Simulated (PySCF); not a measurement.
## Correlation energy of Ac(71+) (actinium, charge +71)

Starting occupation: [Ar]. Calculation: PySCF 2.14, in an even-tempered Gaussian basis (17 s from 26 bohr⁻², ratio 2.4; 15 p from 34 bohr⁻², ratio 2.4; 4 d from 120 bohr⁻², ratio 2.6; 4 f from 180 bohr⁻², ratio 2.6); X2C-1e with screened-nucleus spin-orbit coupling, Gaussian nucleus. Frozen: 1s2; 16 electrons correlated; the 50 highest virtual spinors left out.

MP2 pair energies summed by pair of shells (mhartree):

| pair | energy | share (%) |
| --- | --- | --- |
| 3p1/2-3p3/2 | -95.52 | 12.9 |
| 3p3/2-3p3/2 | -93.99 | 12.6 |
| 2p1/2-2p3/2 | -88.20 | 11.9 |
| 2p3/2-2p3/2 | -86.46 | 11.6 |
| 2p3/2-3p3/2 | -58.99 | 7.9 |
| 2p3/2-2s1/2 | -40.16 | 5.4 |
| 2p3/2-3p1/2 | -38.96 | 5.2 |
| 3p1/2-3p1/2 | -28.37 | 3.8 |
| 2p1/2-3p3/2 | -27.08 | 3.6 |
| 3p3/2-3s1/2 | -26.24 | 3.5 |
| 2p1/2-2s1/2 | -22.77 | 3.1 |
| 2p1/2-2p1/2 | -22.61 | 3.0 |
| 2p3/2-3s1/2 | -17.99 | 2.4 |
| 3p1/2-3s1/2 | -15.67 | 2.1 |
| 2s1/2-3p3/2 | -15.00 | 2.0 |
| 2p1/2-3p1/2 | -14.32 | 1.9 |
| 2s1/2-2s1/2 | -12.78 | 1.7 |
| 3s1/2-3s1/2 | -11.12 | 1.5 |
| 2s1/2-3p1/2 | -10.49 | 1.4 |
| 2p1/2-3s1/2 | -8.35 | 1.1 |
| 2s1/2-3s1/2 | -8.08 | 1.1 |

Total MP2 correlation energy: -743.15 mhartree.

At this charge the one-electron X2C treatment keeps the bare 1/r₁₂, with no two-electron picture change or Breit term. The effect here is smaller than on the frozen 1s shell.
